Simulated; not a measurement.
A geometry optimisation was started from the structure below. [H9Si4]+ (intended: bonds 9 H–Si, 3 Si–Si), every atom displaced at random, sigma 0.20 A.

```xyz
13

Si     2.6791     1.4734     0.1896
Si     1.2427     1.2177    -0.3229
Si    -0.5407    -0.8093     0.0170
Si    -2.3392    -1.3073    -0.1487
H      4.0740     0.1135     0.9006
H      3.5935     2.2725     0.6735
H      0.2264     2.0219     0.2014
H      0.6806     1.0559    -1.8723
H      0.2699    -1.9559    -0.6253
H      0.0676    -1.4114     1.4709
H     -3.5043    -0.6376     1.0644
H     -3.1078     0.3423    -0.8211
H     -3.3417    -2.3757    -0.7272
```
Charge +1, spin multiplicity 1.

Level of theory: B3LYP (VWN5)/def2-TZVP, restricted.

After 36 energy evaluations the energy has fallen by 439.9 kcal/mol and it rearranges. Against the start: Newly counted as bonds: Si1–H5 (2.07 → 1.47 Å), Si1–H10 (4.10 → 1.67 Å), Si2–Si3 (2.72 → 2.35 Å), Si4–H11 (1.81 → 1.48 Å), Si4–H12 (1.94 → 1.48 Å). The end point (C1): minimum.

Final geometry:
```xyz
13

Si     1.8839     0.4809     0.7925
Si     0.8354     1.5720    -0.9778
Si    -0.1629    -0.5320    -0.6758
Si    -2.2807    -0.9802     0.3052
H      3.1309    -0.2780     0.5971
H      1.5322     0.8132     2.1844
H      0.0179     2.7239    -0.5665
H      1.6455     1.7089    -2.1978
H      0.4955    -1.5660    -1.5051
H      0.8244    -0.8067     0.6628
H     -2.4709     0.0548     1.3398
H     -3.2313    -0.8447    -0.8159
H     -2.2199    -2.3462     0.8570
```

Bonds are judged by distance (1.2 times the sum of covalent radii, 1.32 for bridging hydrogen, 1.5 where pieces are held stiffly; atoms across a flat four-ring of two O, N, S or halogen bridges, and doubly bridged s-block atoms, are not joined).
